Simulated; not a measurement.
Consider the formal exchange of groups at the Si–C bond: `C[SiH2]/C(Cl)=C\F` + `C[NH][ZnH]` → `C[SiH2][NH][ZnH]` + `C/C(Cl)=C/F`.

Gas-phase electronic energies from the program, PBE0-D4/def2-TZVP geometries. CCSD(T)/CBS adds triple-zeta CCSD(T) − MP2 to the extrapolated MP2 energy (def2 sets, frozen cores). This one scheme is used for every species. Double bonds are as drawn, so ΔE can hold a change between cis and trans. DFT in def2-TZVPP. Scalar relativity is left out up to krypton. One conformer a species, not always the lowest.

`C[SiH2]/C(Cl)=C\F`:

Cartesian coordinates in Å:
```
C -1.726 0.759 -0.446
Si -0.029 0.861 0.320
C 1.004 -0.599 -0.244
Cl 1.245 -0.725 -1.961
C 1.562 -1.540 0.505
F 1.436 -1.538 1.832
H -1.654 0.713 -1.535
H -2.256 -0.130 -0.098
H -2.317 1.638 -0.179
H -0.094 0.844 1.802
H 0.677 2.089 -0.133
H 2.153 -2.372 0.138
```

`C[NH][ZnH]`:

```xyz
8

C    -0.853    0.595    0.315
N     0.266   -0.312    0.413
Zn    1.380   -0.866   -0.902
H    -0.729    1.491    0.939
H    -0.974    0.946   -0.713
H    -1.805    0.128    0.600
H     0.397   -0.649    1.353
H     2.318   -1.333   -2.004
```

`C[SiH2][NH][ZnH]`:

```xyz
11

C     0.479    1.179   -0.719
Si    0.291   -0.680   -0.797
N    -0.451   -1.212    0.654
Zn   -0.982   -0.170    2.052
H    -0.491    1.676   -0.625
H     0.951    1.553   -1.631
H     1.108    1.483    0.123
H     1.638   -1.295   -1.004
H    -0.511   -1.035   -2.008
H    -0.609   -2.206    0.739
H    -1.423    0.706    3.215
```

`C/C(Cl)=C/F`:

Z-matrix (Å, degrees):
```
C
C 1 1.485
H 1 1.093 2 110.7
H 1 1.092 2 110.5 3 -120.3
H 1 1.093 2 110.7 3 119.3
Cl 2 1.723 1 116.4 3 -59.7
C 2 1.324 1 123.5 3 120.3
F 7 1.329 2 123.3 1 180.0
H 7 1.083 2 123.0 1 0.0
```

(1) Is it downhill or uphill in electronic energy at CCSD(T)/CBS, and by how much? (Best estimate.)

(2) What do these levels give: ωB97X-V, B2PLYP, CCSD/def2-TZVPP, MP2/def2-QZVPP, SCS-MP2/def2-QZVPP, HF/CBS(def2)? (Estimate.)

Largest T1 diagnostic among the species: 0.015.

## Answers

(1) The calculation gave: Downhill: ΔE = -126.8 kJ/mol.

(2) The calculation gave: ωB97X-V -121.5, B2PLYP -123.7, CCSD/def2-TZVPP -127.0, MP2/def2-QZVPP -131.3, SCS-MP2/def2-QZVPP -128.6, HF/CBS(def2) -132.4 kJ/mol.

From PBE to PBE0 (25 % exact exchange), in def2-TZVPP and without D4, ΔE moves by −7.0 kJ/mol.

Wall-clock times of runs on species here (8 to 12 atoms): PBE0-D4/def2-TZVPP single point (4 runs), 1.6 to 3.3 s each on 2 to 4 threads, plus one NVIDIA H100 GPU for one of the runs; CCSD(T)/def2-TZVPP single point (2 runs), 6 to 7 s each on one NVIDIA H100 GPU, with 2 threads; CCSD(T)/def2-QZVPP single point, 19 s on one NVIDIA H100 GPU, with 2 threads; PBE0-D4/def2-TZVP vibrational analysis (2 runs), 59 s to 2.6 min each on 2 to 4 threads. They ran on various AMD EPYC and Intel Xeon processors. The hosts and some GPUs were shared, so the times are rough. The program was a development build.
